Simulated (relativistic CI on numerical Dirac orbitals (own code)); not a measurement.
**Energy levels of Pa³⁵⁺**

Method of calculation: Dirac-Coulomb-Breit CI, orbitals from a KLI potential per configuration, model QED (radiative potential, 1s self-energy scaled to tabulated hydrogen-like ionisation energies), unscaled Slater integrals (own radial code, finite nucleus).

Configurations in the expansion (outside the closed core [Ar] 3d10): 4s²4p⁶4d¹⁰4f¹⁰, 4s²4p⁶4d⁹4f¹¹, 4s²4p⁶4d¹⁰4f⁹5s, 4s²4p⁶4d⁸4f¹², 4s²4p⁶4d¹⁰4f⁸5s², 4s²4p⁶4d¹⁰4f⁹5p, 4s²4p⁶4d¹⁰4f⁸5s5p, 4s²4p⁵4d¹⁰4f¹¹, 4s²4p⁶4d⁹4f¹⁰5s, 4s4p⁶4d¹⁰4f¹¹, 4s²4p⁴4d¹⁰4f¹², 4s²4p⁶4d¹⁰4f⁹6s, 4p⁶4d¹⁰4f¹², 4s4p⁶4d⁹4f¹², 4s4p⁵4d¹⁰4f¹², 4p⁶4d¹⁰4f¹¹5s. Levels of other configurations are missing.

The lowest level is 4s²4p⁶4d¹⁰4f¹⁰ ⁵I8, with 64 % of that term; Hund's rules for 4s²4p⁶4d¹⁰4f¹⁰ give ⁵I with J = 8, in agreement.

| No. | Configuration | Term | J | E (eV) | % | Next component (%) | Lifetime (s) | jj configuration (%) |
| --- | --- | --- | --- | --- | --- | --- | --- | --- |
| 1 | 4s²4p⁶4d¹⁰4f¹⁰ | ⁵I | 8 | 0.0000 | 64 | 30 ³K |  | 4f7/2^4 (90) |
| 2 | 4s²4p⁶4d¹⁰4f¹⁰ | ³G | 5 | 5.5909 | 47 | 22 ⁵F |  | 4f7/2^4 (94) |
| 3 | 4s²4p⁶4d¹⁰4f¹⁰ | ³D | 2 | 6.5449 | 30 | 24 ³P |  | 4f7/2^4 (98) |
| 4 | 4s²4p⁶4d¹⁰4f¹⁰ | ³H | 6 | 8.4331 | 47 | 22 ⁵G | 5.36e-02 | 4f7/2^4 (76) |
| 5 | 4s²4p⁶4d¹⁰4f¹⁰ | ⁵I | 7 | 9.8588 | 82 | 16 ³K | 5.35e-05 | 4f5/2^5 4f7/2^5 (94) |
| 6 | 4s²4p⁶4d¹⁰4f¹⁰ | ³F | 4 | 10.1398 | 47 | 25 ⁵F | 5.34e-01 | 4f7/2^4 (84) |
| 7 | 4s²4p⁶4d¹⁰4f¹⁰ | ³F | 4 | 11.0753 | 34 | 24 ¹G | 1.22e-02 | 4f7/2^4 (84) |
| 8 | 4s²4p⁶4d¹⁰4f¹⁰ | ⁵I | 8 | 13.7219 | 30 | 24 ³K | 6.60e-05 | 4f5/2^5 4f7/2^5 (85) |
| 9 | 4s²4p⁶4d¹⁰4f¹⁰ | ⁵S | 2 | 14.2163 | 23 | 23 ¹D | 1.08e-03 | 4f7/2^4 (59) |
| 10 | 4s²4p⁶4d¹⁰4f¹⁰ | ⁵F | 5 | 14.7944 | 34 | 28 ⁵I | 1.08e-04 | 4f5/2^5 4f7/2^5 (89) |
| 11 | 4s²4p⁶4d¹⁰4f¹⁰ | ³G | 4 | 15.4873 | 35 | 25 ⁵F | 6.56e-05 | 4f5/2^5 4f7/2^5 (94) |
| 12 | 4s²4p⁶4d¹⁰4f¹⁰ | ⁵G | 6 | 15.7224 | 52 | 32 ⁵I | 1.45e-04 | 4f5/2^5 4f7/2^5 (77) |
| 13 | 4s²4p⁶4d¹⁰4f¹⁰ | ⁵F | 3 | 16.4326 | 51 | 27 ³D | 1.22e-04 | 4f5/2^5 4f7/2^5 (95) |
| 14 | 4s²4p⁶4d¹⁰4f¹⁰ | ³D | 1 | 16.5835 | 51 | 31 ⁵F | 7.92e-05 | 4f5/2^5 4f7/2^5 (98) |
| 15 | 4s²4p⁶4d¹⁰4f¹⁰ | ³F | 2 | 17.2185 | 39 | 25 ⁵S | 1.03e-04 | 4f5/2^5 4f7/2^5 (83) |
| 16 | 4s²4p⁶4d¹⁰4f¹⁰ | ³L | 9 | 17.4040 | 82 | 18 ³M | 5.14e-04 | 4f5/2^5 4f7/2^5 (100) |
| 17 | 4s²4p⁶4d¹⁰4f¹⁰ | ⁵G | 5 | 17.8784 | 46 | 27 ⁵F | 9.63e-05 | 4f5/2^5 4f7/2^5 (85) |
| 18 | 4s²4p⁶4d¹⁰4f¹⁰ | ³I | 7 | 18.7349 | 39 | 34 ³K | 2.02e-04 | 4f5/2^5 4f7/2^5 (88) |
| 19 | 4s²4p⁶4d¹⁰4f¹⁰ | ⁵D | 4 | 19.5326 | 31 | 19 ⁵I | 1.11e-04 | 4f5/2^5 4f7/2^5 (77) |
| 20 | 4s²4p⁶4d¹⁰4f¹⁰ | ³F | 3 | 19.6154 | 41 | 31 ⁵G | 8.23e-05 | 4f5/2^5 4f7/2^5 (94) |
| 21 | 4s²4p⁶4d¹⁰4f¹⁰ | ³M | 10 | 20.1489 | 88 | 12 ¹N | 2.34e-02 | 4f5/2^5 4f7/2^5 (95) |
| 22 | 4s²4p⁶4d¹⁰4f¹⁰ | ³K | 6 | 21.2074 | 31 | 27 ³H | 1.59e-04 | 4f5/2^5 4f7/2^5 (82) |
| 23 | 4s²4p⁶4d¹⁰4f¹⁰ | ³P | 0 | 21.7041 | 60 | 25 ⁵D | 7.77e-03 | 4f7/2^4 (60) |
| 24 | 4s²4p⁶4d¹⁰4f¹⁰ | ³I | 5 | 22.0099 | 26 | 26 ¹H | 1.22e-04 | 4f5/2^5 4f7/2^5 (84) |
| 25 | 4s²4p⁶4d¹⁰4f¹⁰ | ⁵D | 3 | 22.2965 | 37 | 35 ³F | 9.83e-05 | 4f5/2^5 4f7/2^5 (89) |
| 26 | 4s²4p⁶4d¹⁰4f¹⁰ | ³H | 6 | 23.0744 | 41 | 40 ⁵I | 3.02e-05 | 4f5/2^4 4f7/2^6 (75) |
| 27 | 4s²4p⁶4d¹⁰4f¹⁰ | ¹G | 4 | 23.4326 | 34 | 34 ³H | 3.16e-04 | 4f5/2^5 4f7/2^5 (90) |
| 28 | 4s²4p⁶4d¹⁰4f¹⁰ | ³P | 2 | 23.5923 | 28 | 19 ⁵F | 1.88e-04 | 4f5/2^5 4f7/2^5 (69) |
| 29 | 4s²4p⁶4d¹⁰4f¹⁰ | ³I | 6 | 23.7274 | 33 | 23 ¹I | 9.65e-05 | 4f5/2^5 4f7/2^5 (73) |
| 30 | 4s²4p⁶4d¹⁰4f¹⁰ | ¹L | 8 | 23.8358 | 42 | 28 ³L | 6.84e-04 | 4f5/2^5 4f7/2^5 (78) |

Energies count from the lowest computed level; lifetimes are radiative, by E1, M1, E2, M2 decay to levels of this space only; some are left blank where a channel outside the calculation adds to the decay or the decay crosses a small, uncertain gap. Filled j subshells are mostly left out of the jj labels.

The mean weight of the leading LS term, summed over parents, in these 30 levels is 44 %, and that of the leading jj configuration (from the same eigenvectors) 85 %, so jj coupling describes them better and the LS labels are nominal.

At this charge energies of transitions that change n are usually good to better than 1 %, and those within a shell (Δn = 0) to a few per cent. Terms inside the open d or f shell come out 10 to 20 % too wide with unscaled integrals.

LS names give the leading component of a level, which can be under half, so a name can repeat, a term be missing and a line seem to break the LS rules.

Time and hardware: the calculation behind this took 15 s on one thread (processor not recorded).
